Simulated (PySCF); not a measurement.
Bonds: In1-Cl2, In1-Cl3, In1-O4, In1-O9, O4-C5, O4-In6, In6-Cl7, In6-Cl8, In6-O9, O9-C10. C5 carries H11, H12, H13; C10 carries H14, H15, H16.

PySCF 2.14 calculation with coordinates at the PBE0-D3(BJ)/def2-SVP level and NMR shieldings at B3LYP/pcSseg-1 (def2-TZVP on In)/GIAO; in vacuum, rapidly exchanging positions averaged, one computed conformer, scalar relativity only through the core potential.

References, each an isolated molecule treated in the same way: ¹³C, ¹H vs TMS; ³⁵Cl against HCl; H2O for ¹⁷O.

```json
{"atoms": "H11/H12/H13/H14/H15/H16", "nucleus": "¹H", "count": "6", "δ (ppm)": "?"}
{"atoms": "Cl2/Cl3/Cl7/Cl8", "nucleus": "³⁵Cl", "count": "4", "δ (ppm)": "-37"}
{"atoms": "O4/O9", "nucleus": "¹⁷O", "count": "2", "δ (ppm)": "?"}
{"atoms": "C5/C10", "nucleus": "¹³C", "count": "2", "δ (ppm)": "58.0"}
```

Fill in the missing shifts.

Answers


- H11/H12/H13/H14/H15/H16: 3.89 ppm, hydrogen on a carbon bonded to O
- O4/O9: 51.4 ppm, oxygen bonded to C, 2 In

In is described by an effective core potential, so it has no shielding of its own here; spin–orbit effects on the atoms bonded to it, which can be large, are absent, and the values of these neighbours are rough. Shifts are as computed, not scaled to solution data. Of 1309 compounds with measured shifts, 239 miss one by over three times the rms of a fit or turn the order of signals round; such compounds aren't used in these exercises. Experimental scales use liquid or dissolved standards, which lie at an offset from isolated H2O (liquid H2O: subtract about 36 ppm).

Cost: the B3LYP/pcSseg-1 In:def2-TZVP NMR shielding run behind this (16 atoms in its input) took 94 s on one thread of Arm Neoverse V1, with a peak memory of 1.6 GiB. The host was shared with other jobs, which can slow a run.
